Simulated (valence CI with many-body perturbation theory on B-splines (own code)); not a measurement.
The numbers below are computed, except where a source is named.
## Run record, Th LXXXVI

Level of theory: valence CI with perturbative core correlation (CI+MBPT): three valence electrons over a frozen Dirac-Fock core [He], radial functions for each j: 7 s, 7 p, 5 d, 1 f, with the one-electron correlation potential Σ1 (screened to all orders), the two-electron term Σ2, the three-electron term Σ3, Breit, model QED; selected single and double excitations, second order for the rest, scaled by the run's own slope (own B-spline code, finite nucleus).

Command, and the settings that its task file holds:

```sh
python run_cv.py task.json out
```

```
atom Th  Z=90  mass_number=232  rms_radius_fm=5.7848
core [He]
valence 2s2 2p1
avg = 1
basis = S
breit = 1
cap = 10000
capref = 1200
cscale = 1
de = 0.0
dress = 0
eps = 2e-08
extrap = 1
h = 0.27
hh = 1
l2 = 3
lcore = 6
maxit = 60
n2 = 5
natural = 1
nlev = 20
nno = [4, 4, 3, 0, 0]
nroot = 26
nsp = [3, 3, 2, 1, 0]
pt2 = 1
qed = 1
rpa = 1
s1 = 1
s2 = 1
s3 = 1
screen = 1
tol = 2e-05
whole = 1
```

It took 3.1 s on 1 thread of Arm Neoverse V2, on a shared host.

Log. The first blocks belong to the next ion, which gives the ionisation energy. Fields: 2J, parity (1 odd), roots, reference size, generating configurations, candidates as configurations/state functions, variational space P, stored matrix elements, Davidson steps; e2 is the range of second-order energies in hartree. The first line gives the box (bohr), its intervals, the orbitals and the steps of their self-consistent field. Window is the range of levels sought, series limit the energy at which the first omitted orbital would enter, core excitation an estimate of the first excitation out of the core, left out the lowest levels not solved, and shifts from estimates the range by which levels moved from their first estimate, all in cm⁻¹.

```
rmax 0.7 intervals 51 orbitals 33 references ['2s2 2p', '2s 2p2', '2p3'] scf 2 t 0.2
2J=0 par=0 roots 2 ref 15 generators 2 cand 101/101 P 116/116 nnz 0 it 0
   second order: generators 3 cand 0/0 e2 -0.00000 -0.00000
2J=0 par=1 roots 2 ref 11 generators 2 cand 78/78 P 89/89 nnz 0 it 0
   second order: generators 5 cand 0/0 e2 -0.00000 -0.00000
2J=2 par=1 roots 2 ref 28 generators 2 cand 190/190 P 216/216 nnz 0 it 0
2J=2 par=1 roots 2 ref 28 generators 2 cand 2/2 P 218/218 nnz 0 it 0
   second order: generators 2 cand 0/0 e2 -0.00000 -0.00000
reference levels 291, estimated 148, window 140610014 1/cm; series limit 188869742, core excitation 737731161
2J=1 par=1 roots 7 ref 32 generators 6 cand 108/144 P 1526/2257 nnz 0 it 4
2J=1 par=1 roots 7 ref 32 generators 8 cand 82/104 P 1552/2296 nnz 0 it 4
   second order: generators 11 cand 148/189 e2 -0.00000 -0.00000
2J=1 par=0 roots 8 ref 34 generators 7 cand 102/128 P 1558/2307 nnz 0 it 3
2J=1 par=0 roots 8 ref 34 generators 10 cand 79/95 P 1578/2338 nnz 0 it 4
   second order: generators 11 cand 59/64 e2 -0.00000 -0.00000
2J=3 par=1 roots 7 ref 47 generators 8 cand 386/763 P 1485/2896 nnz 1.2e+06 it 4
2J=3 par=1 roots 7 ref 47 generators 11 cand 318/666 P 1532/2984 nnz 1.2e+06 it 4
   second order: generators 11 cand 271/578 e2 -0.00000 -0.00000
2J=3 par=0 roots 5 ref 45 generators 6 cand 387/753 P 1435/2832 nnz 1.1e+06 it 4
2J=3 par=0 roots 5 ref 45 generators 8 cand 236/466 P 1466/2885 nnz 1.1e+06 it 3
   second order: generators 9 cand 282/524 e2 -0.00000 -0.00000
2J=5 par=0 roots 3 ref 39 generators 4 cand 277/618 P 1401/2793 nnz 1.1e+06 it 4
2J=5 par=0 roots 3 ref 39 generators 5 cand 153/364 P 1431/2872 nnz 1.2e+06 it 4
   second order: generators 6 cand 217/437 e2 -0.00000 -0.00000
2J=5 par=1 roots 2 ref 36 generators 3 cand 258/575 P 1330/2682 nnz 1.1e+06 it 3
2J=5 par=1 roots 2 ref 36 generators 4 cand 187/429 P 1356/2740 nnz 1.1e+06 it 4
   second order: generators 5 cand 214/455 e2 -0.00000 -0.00000
2J=7 par=1 roots 1 ref 21 generators 1 cand 101/197 P 988/1913 nnz 0 it 3
2J=7 par=1 roots 1 ref 21 generators 2 cand 102/192 P 1013/1961 nnz 0 it 4
   second order: generators 2 cand 77/144 e2 -0.00000 -0.00000
left out: unestimated 204366428, estimated 149500413, shifts from estimates -0 to 2
operators 0.1
```

The Davidson iterations converged.

The last digits are not significant, and no measured levels were compared; by estimate large intervals hold to a few tenths of a per cent, small ones and those within an open d or f shell to about a per cent.

* Valence energy: -3372.59 hartree
* Ionisation energy: 29961 eV (NIST: 29970 ± 220 eV (theoretical))
* Reference configurations for the orbitals: 2s2 2p, 2s 2p2, 2p3
* Radial orbitals: 33
* Box radius: 0.6787 bohr
* Largest variational space: 2984
* Lowest levels: (2s^2 2p1/2) J=1/2 0.00, (2s 2p1/2^2) J=1/2 28.54, (2s^2 2p3/2) J=3/2 269.78, (2s 2p1/2 2p3/2) J=3/2 [a] 290.05, (2s 2p1/2 2p3/2) J=5/2 293.24, (2s 2p1/2 2p3/2) J=1/2 300.67, (2s 2p1/2 2p3/2) J=3/2 [b] 300.68, (2p1/2^2 2p3/2) J=3/2 329.86, (2s 2p3/2^2) J=5/2 561.18, (2s 2p3/2^2) J=1/2 571.82, (2s 2p3/2^2) J=3/2 571.86, (2p1/2 2p3/2^2) J=3/2 594.66, (2p1/2 2p3/2^2) J=5/2 596.21, (2p1/2 2p3/2^2) J=1/2 602.03 Ry

Levels are named by their leading jj configuration (3d3/2^4 stands for four electrons in 3d with j = 3/2), which in mixed levels can hold well under half, so a name can repeat and another be missing. Letters in brackets count levels of one name in rising energy.
